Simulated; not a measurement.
CH$_{7}$NOSi, SMILES `NCO[SiH3]`. Total charge 0; spin multiplicity 1.

Cartesian coordinates in Å:
```
N -0.507 1.370 1.545
C 0.108 0.281 0.879
O -0.311 0.159 -0.480
Si 0.241 -1.011 -1.493
H -1.514 1.267 1.560
H -0.286 2.247 1.094
H -0.138 -0.644 1.412
H 1.195 0.419 0.906
H 1.721 -0.927 -1.654
H -0.426 -0.793 -2.797
H -0.084 -2.369 -0.972
```

List the harmonic frequencies (cm⁻¹, unscaled) at PBE0-D4/def2-TZVP. (Best estimate.)

The program gave: 40, 119, 170, 378, 415, 708, 716, 771, 887, 932, 942, 956, 980, 1069, 1186, 1259, 1392, 1418, 1510, 1674, 2199, 2204, 2254, 3026, 3069, 3541, 3624.

Is this a minimum?

Yes, all 27 modes are real.

Give the ideal-gas thermochemistry at 298.15 K and 1 bar (rigid rotor, harmonic oscillator; point group Cs, symmetry number 1).

Zero-point energy 223.9 kJ/mol; H(298) − E = 242.8 kJ/mol; entropy 327.9 J/(mol·K), of which translation 163.1, rotation 104.7, vibration 60.2; G(298) − E = 145.0 kJ/mol. Modes under 100 cm⁻¹ are hindered rotations or soft bends, so the harmonic entropy is rough.

Wall-clock times of runs on this molecule (11 atoms): PBE0-D4/def2-TZVP relaxation, 29 s; PBE0-D4/def2-TZVP vibrational analysis, 2.6 min. They ran on 2 threads of Arm Neoverse V2. The hosts were shared, and the program was a development build.
